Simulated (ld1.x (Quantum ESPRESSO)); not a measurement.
## protactinium (Pa) TM: all-electron and pseudo phase curves

* Element: protactinium (Pa)
* Generator: ld1.x (Quantum ESPRESSO) 7.5
* Type: norm-conserving Troullier–Martins (Kleinman–Bylander form)
* Functional: PBE
* Relativity: scalar-relativistic
* Frozen core: [Rn]
* Valence charge: 5
* Reference configuration: 5f2 6d2 7s1 7p0
* Partial waves: 7s (bound): rc 3.10 bohr; 7p (bound, empty): rc 4.20 bohr; 6d (bound): rc 2.96 bohr; 5f (bound): rc 1.35 bohr
* Local potential: the f channel
* Core correction: Bessel-smoothed model core, default radius (core density twice the valence density)

The phase is arctan(r·u′/u) with u = r·R(r), unwrapped; energies in Ry, scanned from -2 to 5 Ry. A pole is an energy at which the radial function vanishes at the test radius. The pseudo phase is shifted by a multiple of π to meet the all-electron one at the reference energy, and phase errors are pseudo minus all-electron; the curves can meet again beyond the range given. Levels narrower than the energy grid can be missing from the lists of poles. n/a: not evaluated, since a narrow level or a reset projector energy made the automatic matching unsafe.

```
channel  radius (bohr)  reference energy (Ry)  poles, all-electron      poles, pseudo  unbroken range about the reference energy with phases within 0.05 rad  phase error 1 Ry above the reference energy (rad)
      s           4.57                  -0.28           0.21, 3.11   0.19, 1.72, 4.50                                                              below 0.6                                             -0.070
      p           4.57                  -0.08           0.94, 4.16         0.81, 2.93                                                                    n/a                                                n/a
      d           4.57                  -0.14           0.05, 2.21         0.05, 2.21                                                              below 3.5                                             +0.002
      f           4.57                  -0.12    -0.10, 1.59, 4.24  -0.10, 1.59, 4.24                                                        the whole range                                             +0.001
```

Note: ghost states, extra bound levels that the all-electron valence spectrum of the same l lacks: s at -382.1 eV, p at -255.9 eV, s at -93.1 eV, d at -35.2 eV, p at -26.2 eV. A true bound ghost makes a file unfit for plane-wave use.

Phases in the p channel:

```json
{"E (Ry)": "-2.00", "all-electron": "1.398", "pseudo": "1.390"}
{"E (Ry)": "-1.76", "all-electron": "1.374", "pseudo": "-1.744"}
{"E (Ry)": "-1.52", "all-electron": "-1.722", "pseudo": "-1.763"}
{"E (Ry)": "-1.28", "all-electron": "-1.774", "pseudo": "-1.785"}
{"E (Ry)": "-1.04", "all-electron": "-1.808", "pseudo": "-1.815"}
{"E (Ry)": "-0.80", "all-electron": "-1.853", "pseudo": "-1.859"}
{"E (Ry)": "-0.56", "all-electron": "-1.929", "pseudo": "-1.933"}
{"E (Ry)": "-0.32", "all-electron": "-2.088", "pseudo": "-2.092"}
{"E (Ry)": "-0.08", "all-electron": "-2.611", "pseudo": "-2.611"}
{"E (Ry)": "0.16", "all-electron": "-3.953", "pseudo": "-3.971"}
{"E (Ry)": "0.40", "all-electron": "-4.453", "pseudo": "-4.476"}
{"E (Ry)": "0.64", "all-electron": "-4.613", "pseudo": "-4.643"}
{"E (Ry)": "0.88", "all-electron": "-4.695", "pseudo": "-4.739"}
{"E (Ry)": "1.12", "all-electron": "-4.753", "pseudo": "-4.827"}
{"E (Ry)": "1.36", "all-electron": "-4.805", "pseudo": "-4.965"}
{"E (Ry)": "1.60", "all-electron": "-4.865", "pseudo": "-5.461"}
{"E (Ry)": "1.84", "all-electron": "-4.955", "pseudo": "-7.259"}
{"E (Ry)": "2.08", "all-electron": "-5.149", "pseudo": "-7.636"}
{"E (Ry)": "2.32", "all-electron": "-5.893", "pseudo": "-7.745"}
{"E (Ry)": "2.56", "all-electron": "-7.228", "pseudo": "-7.800"}
{"E (Ry)": "2.80", "all-electron": "-7.570", "pseudo": "-7.838"}
{"E (Ry)": "3.04", "all-electron": "-7.689", "pseudo": "-7.868"}
{"E (Ry)": "3.28", "all-electron": "-7.750", "pseudo": "-7.895"}
{"E (Ry)": "3.52", "all-electron": "-7.789", "pseudo": "-7.924"}
{"E (Ry)": "3.76", "all-electron": "-7.818", "pseudo": "-7.959"}
{"E (Ry)": "4.00", "all-electron": "-7.841", "pseudo": "-8.007"}
{"E (Ry)": "4.24", "all-electron": "-7.861", "pseudo": "-8.090"}
{"E (Ry)": "4.48", "all-electron": "-7.880", "pseudo": "-8.289"}
{"E (Ry)": "4.72", "all-electron": "-7.900", "pseudo": "-9.180"}
{"E (Ry)": "4.96", "all-electron": "-7.923", "pseudo": "-10.463"}
```

Time and hardware: the calculation behind this took 1.9 s of wall time on one thread (processor not recorded).
